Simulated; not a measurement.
Results of a calculation; reference values are marked as such.
Nd15+, configuration [Kr] 4d9. Level of theory: scalar-relativistic Kohn-Sham, B86b exchange with PBE correlation, spin-polarised, spherical densities, point nucleus; open shells are filled with parallel spins first (spin-orbit coupling, left out, can overturn this in heavy ions) (a radial shooting solver on a logarithmic mesh with Libxc functionals).

X-ray form factor f0, the Fourier transform of the density (f0(0) = 45):

sin(theta)/lambda (1/angstrom),f0 (electrons)
0.05,44.830
0.1,44.328
0.15,43.513
0.2,42.416
0.25,41.078
0.3,39.546
0.4,36.105
0.5,32.491
0.6,29.034
0.8,23.350
1,19.530
1.25,16.522
1.5,14.316
2,10.461

The run behind this took 0.24 s (wall time) on one thread (processor not recorded).
